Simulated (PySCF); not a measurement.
# [Gd(C4H4)(OH)2]−: one run

[Gd(C4H4)(OH)2]− (singlet in the valence; each metal's 4f electrons, 7 of them, lie in its core potential, out of spins and levels). PySCF 2.14.0, RKS TPSS, Gd lcecp-1-SVP with ECP53, C def2-SVP, H def2-SVP, O def2-SVP; non-relativistic Hamiltonian with scalar-relativistic core potentials where named; density fitting; no spin-orbit coupling. Purpose: level TPSS.

```python
mol = gto.M(atom='''
Gd    -0.22270     0.04038    -0.35992
C      0.94055     0.55215     2.03786
C     -0.50069     0.85971     1.96930
C     -0.76824    -0.62789     1.96966
C      0.68975    -0.84188     2.03815
H      1.84764     1.15471     1.87057
H     -1.07062     1.63604     2.49793
H     -1.57322    -1.15680     2.49809
H      1.32967    -1.72314     1.87140
O      1.63211    -0.29103    -1.42902
H      2.56751    -0.46164    -1.28853
O     -1.90183     0.33330    -1.65888
H     -2.71453     0.47707    -2.14521''',
    basis={'Gd': 'lcecp-1-SVP', 'C': 'def2-SVP', 'H': 'def2-SVP', 'O': 'def2-SVP'},
    ecp={'Gd': 'lcecp-1-SVP'},
    charge=-1, spin=0)
mf = dft.RKS(mol, xc='TPSS')
mf.grids.atom_grid = (75, 302)  # f atoms: unpruned, at least (60, 302)
mf = mf.density_fit()  # fitting sets: Gd AutoAux, C def2-universal-JKFIT, H def2-universal-JKFIT, O def2-universal-JKFIT
mf.conv_tol = 1e-08; mf.max_cycle = 55
mf.kernel(dm0)  # dm0: converged density of the relaxed state
mf.nuc_grad_method().kernel()
```

Run from Python with OMP_NUM_THREADS=4; the lines above give its settings. Where DIIS fails, smearing, a level shift and second-order steps follow.
It took 33 s on 4 threads of AMD EPYC (Zen 3), with other jobs on the host, from an already converged density.

Where do the frontier levels lie, over both spins?

HOMO 0.89 eV, LUMO 2.79 eV. The 4f levels lie in the core potential and are missing. The highest filled level lies above zero, as often for anions with such functionals and bases; it isn't the detachment energy.

What does the SCF print?


```
init E= -342.28065334177
cycle= 1 E= -342.282226416835  delta_E= -0.00157  |g|= 0.0313  |ddm|= 0.212
cycle= 2 E= -342.281192299131  delta_E= 0.00103  |g|= 0.0766  |ddm|= 0.103
cycle= 3 E= -342.282462646409  delta_E= -0.00127  |g|= 0.00409  |ddm|= 0.0668
cycle= 4 E= -342.282466812777  delta_E= -4.17e-06  |g|= 0.00193  |ddm|= 0.0109
cycle= 5 E= -342.28246772468  delta_E= -9.12e-07  |g|= 0.000886  |ddm|= 0.00388
cycle= 6 E= -342.282467939118  delta_E= -2.14e-07  |g|= 0.000148  |ddm|= 0.00147
cycle= 7 E= -342.282467944631  delta_E= -5.51e-09  |g|= 5.26e-05  |ddm|= 0.000357
Extra cycle  E= -342.282467941354  delta_E= 3.28e-09  |g|= 0.000118  |ddm|= 0.000235
converged SCF energy = -342.282467941354
```

What are the Mulliken charges and spins?


```
atom  charge (e)  spin (e)
 Gd1       0.555     0.000
  C2      -0.121     0.000
  C3      -0.200     0.000
  C4      -0.200     0.000
  C5      -0.121     0.000
  H6      -0.041     0.000
  H7      -0.044     0.000
  H8      -0.044     0.000
  H9      -0.041     0.000
 O10      -0.520     0.000
 H11       0.152     0.000
 O12      -0.508     0.000
 H13       0.135     0.000
```
The spin of the 4f electrons in the core isn't counted.

What forces act on the atoms (eV/Å)?


```
Gd  -0.03  0.00 -0.03
C    0.14  0.11  0.01
C   -0.08  0.15 -0.02
C   -0.13 -0.12 -0.01
C    0.09 -0.15  0.01
H    0.04  0.03  0.01
H   -0.04  0.05  0.04
H   -0.05 -0.04  0.04
H    0.03 -0.05  0.01
O   -0.37  0.07 -0.11
H    0.39 -0.07  0.06
O    0.33 -0.06  0.18
H   -0.32  0.06 -0.19
```
Forces carry noise of the integration grid, about 0.01 to 0.03 eV/Å.

The geometry was relaxed with r2SCAN (Gd lcecp-1-SVP with ECP53, C def2-SVP, H def2-SVP, O def2-SVP).

An lcecp potential fixes the number of 4f electrons, so in runs with it no electron can move into or out of that shell.
